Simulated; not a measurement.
The numbers below are computed, except where a source is named.
Correlation energies from several functionals, in hartree. Species: Cn [Rn] 5f14 6d10 7s2; Ga3+ [Ar] 3d10; Cs [Xe] 6s1; K [Ar] 4s1; Gd3+ [Xe] 4f7. Level of theory: non-relativistic Kohn-Sham, exchange-only LDA, spin-polarised, spherical densities, point nucleus (a radial shooting solver on a logarithmic mesh with Libxc functionals). Every spin shell is full or empty, so the densities are truly spherical. Functionals are evaluated on that one density, not self-consistently.

functional,Cn,Ga3+,Cs,K,Gd3+
PW92,-12.201,-2.6230,-5.2552,-1.4867,-6.1702
Wigner,-6.0860,-1.5076,-2.9006,-0.94673,-3.2265
PBE,-7.4162,-1.3840,-2.9523,-0.72852,-3.5170
PW91,-7.9206,-1.5047,-3.1876,-0.79700,-3.7928
AM05,-11.578,-2.4205,-4.9014,-1.3513,-5.7831
OP (B88),-6.1727,-1.3558,-2.6979,-0.75162,-3.1513
r2SCAN,-7.4752,-1.3914,-2.9710,-0.72849,-3.5617
B95,-9.2830,-1.6690,-3.6103,-0.85230,-4.3595
Tao-Mo,-7.2878,-1.3215,-2.8537,-0.67292,-3.4224

Cost: 5 timed runs behind this took 0.14 to 0.36 s of wall time each (median 0.24 s), on one thread (processor not recorded).
